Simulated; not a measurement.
Reactions of BH₉Si₃, SMILES `B[SiH2][SiH2][SiH3]`.

Computed with an electronic-structure code on PBE0-D4/def2-TZVP structures; ΔE is electronic, products minus reactants. CCSD(T)/CBS is the MP2 limit (def2-TZVPP, def2-QZVPP) plus CCSD(T) − MP2 in def2-TZVPP, frozen cores. This one scheme is used for every species. DFT in def2-TZVPP. def2 core potentials past Kr. For Ge, Sn outer-core shells are correlated without core-valence functions, which leaves a few kJ/mol of doubt a bond. Scalar relativity is left out up to krypton. Each species was taken in one conformer, which may not be the lowest. Close contacts that the SMILES don't draw, and that count in the energies: F···B 1.84 Å in `B[SiH2][SiH2]CF`; Cl···B 2.28 Å in `B[SiH2][SiH2]Cl`.

```
                                                                             reaction  ωB97X-V (kcal/mol)  B2PLYP (kcal/mol)  MP2/CBS(def2) (kcal/mol)  ωB97M-V (kcal/mol)  CCSD(T)/CBS(def2) (kcal/mol)
`B[SiH2][SiH2][SiH3]` + `FC[CH](F)[GeH3]` → `B[SiH2][SiH2]CF` + `F[CH]([SiH3])[GeH3]`                 3.9                3.9                       2.4                 1.2                           3.8
         `B[SiH2][SiH2][SiH3]` + `O[SiH2][GeH2][F]` → `BO[SiH2][GeH2][F]` + trisilane               -35.8              -37.5                     -36.3               -36.2                         -35.4
                               `B[SiH2][SiH2][SiH3]` + HCl → `B[SiH2][SiH2]Cl` + SiH₄               -17.9              -18.3                     -20.8               -20.4                         -17.7
   `B[SiH2][SiH2][SiH3]` + `[GeH3][CH]1C=N1` → `BC1C=N1` + `[SiH3][SiH2][SiH2][GeH3]`               -19.4              -20.5                     -20.5               -20.6                         -19.8
                  `B[SiH2][SiH2][SiH3]` + `NC(O)O` → `NC(O)O[SiH3]` + `B[SiH2][SiH3]`               -17.7              -19.1                     -18.9               -18.6                         -17.5
                                   `B[SiH2][SiH2][SiH3]` → `B[SiH2][SiH3]` + `[SiH2]`                60.9               56.4                      62.3                56.4                          58.5
                                   `B[SiH2][SiH2][SiH3]` + CH₃NH₂ → `BNC` + trisilane               -41.1              -42.8                     -42.1               -42.3                         -40.9
      `B[SiH2][SiH2][SiH3]` + `C[CH2][SnH3]` → `C[CH2][SnH2][SiH3]` + `B[SiH2][SiH3]`                -4.3               -5.3                      -6.6                -5.0                          -5.6
   `B[SiH2][SiH2][SiH3]` + `[OH][SnH2][OH]` → `[OH][SnH2][O][SiH3]` + `B[SiH2][SiH3]`               -22.3              -24.0                     -24.1               -23.2                         -22.8
                                         `B[SiH2][SiH2][SiH3]` + H₂ → trisilane + BH₃                -7.3               -8.3                      -6.5                -7.3                          -6.5
```

Largest T1 diagnostic: 0.014, for `B[SiH2][SiH2][SiH3]`.

Wall times of runs on species here (2 to 14 atoms): CCSD(T)/def2-QZVPP single point (5 runs), 0.15 to 12 s each on 2 threads; B97M-V/def2-TZVPP single point (18 runs), 0.15 to 18 s each on 2 to 8 threads; wB97X-V/def2-TZVPP single point (25 runs), 0.15 to 14 s each on 2 to 8 threads, plus one NVIDIA H100 GPU for one of the runs; MP2/def2-QZVPP single point (20 runs), 3.8 to 35 s each on 2 to 8 threads, plus one NVIDIA H100 GPU for one of the runs; PBE0-D4/def2-TZVP relaxation (25 runs), 0.15 s to 2.6 min each on 2 to 8 threads, plus one NVIDIA H100 GPU for one of the runs; CCSD(T)/def2-TZVPP single point (25 runs), 0.1 s to 6.9 min each on 2 to 8 threads, plus one NVIDIA H100 GPU for one of the runs. They ran on various AMD EPYC, Arm Neoverse and Intel Xeon processors (where recorded). Some hosts and some GPUs were shared, and the program was a development build.
